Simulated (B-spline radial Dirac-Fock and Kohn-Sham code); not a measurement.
Level of theory: a relativistic independent-particle model: LDA orbitals of the hole state, radiative multipoles to third order, Auger rates from the Coulomb interaction with a continuum orbital, Dirac-Fock energies; a radial atomic solver. Free neutral atoms.

Q: Order these holes by fluorescence yield, smallest first.
A. Pm M4 (3d3/2)
B. Tm M5 (3d5/2)
C. Rf M4 (3d3/2)
D. Og M4 (3d3/2)
E. Cd L2 (2p1/2)

A: A (0.00362), B (0.0132), E (0.0589), C (0.0764), D (0.116).

Values without a named source are computed, but for edge energies of neutral atoms, which are taken from tables.
